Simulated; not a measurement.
The numbers below are computed, except where a source is named.
All-electron atom: Hg+ in [Kr] 4d10 4f14 5s2 5p5 5d10 6s1 7s1 (not the ground configuration).

Level of theory: scalar-relativistic Kohn-Sham, LDA (Slater exchange, VWN5 correlation), spin-polarised, spherical densities, finite nucleus; open shells are filled with parallel spins first (spin-orbit coupling, left out, can overturn this in heavy ions); Fermi nuclear charge, rms radius 5.4648 fm (a radial shooting solver on a logarithmic mesh with Libxc functionals).

Energy parts (hartree):
total: -19604.1162
kinetic: 21987.2850
electron-nucleus: -48778.1985
Hartree: 7545.5902
exchange-correlation: -358.7929

Orbitals (lengths in bohr, moments of r in powers of bohr; r(90%) holds 90 % of the orbital's charge):
orbital  occ.  eigenvalue (hartree)      <r>  r(90%)
1s up       1             -3053.553  0.01660  0.0304
1s down     1             -3053.546  0.01660  0.0304
2s up       1             -541.9181  0.06998   0.109
2s down     1             -541.9139  0.06998   0.109
2p up       3             -467.7932  0.06330   0.103
2p down     3             -467.7879  0.06330   0.103
3s up       1             -129.1728   0.1808   0.265
3s down     1             -129.1683   0.1808   0.265
3p up       3             -107.7452   0.1822   0.273
3p down     3             -107.7403   0.1822   0.273
3d up       5             -85.10782   0.1651   0.256
3d down     5             -85.10307   0.1651   0.256
4s up       1             -28.97154   0.3996   0.573
4s down     1             -28.96376   0.3995   0.573
4p up       3             -21.94034   0.4257   0.617
4p down     3             -21.93184   0.4257   0.617
4d up       5             -13.58051   0.4491   0.670
4d down     5             -13.57062   0.4489   0.669
5s up       1              -5.09415   0.8967    1.28
5s down     1              -5.05864   0.8965    1.28
4f up       7              -4.30445   0.4820   0.771
4f down     7              -4.29197   0.4814   0.769
5p up       3              -3.17554    1.029    1.49
5p down     2              -3.13958    1.029    1.49
5d up       5              -1.02933    1.396    2.13
5d down     5              -0.99435    1.396    2.12
6s up       1              -0.76292    2.324    3.37
6s down     0              -0.72752    2.326    3.37
6p up       0              -0.43643    3.037    4.49
6p down     0              -0.40218    3.059    4.53
7s up       1              -0.22117    5.677    7.99
7s down     0              -0.19691    5.871    8.33
6d up       0              -0.16922    5.405    7.92
6d down     0              -0.14413    5.704    8.46

The highest occupied level is 7s up at -6.018 eV. The configuration is held as typed, so some empty levels lie below it. The electron density at the nucleus is 2.49e+06 e/bohr^3 (large components only). The spin density at the nucleus is 263.3 e/bohr^3 (1s -1.3, 2s 0.7, 3s 0.5, 4s -0.3, 5s -2.3, 6s 228.8, 7s 37.2).

Run time: the run behind this took 0.29 s of wall time on one thread (processor not recorded).
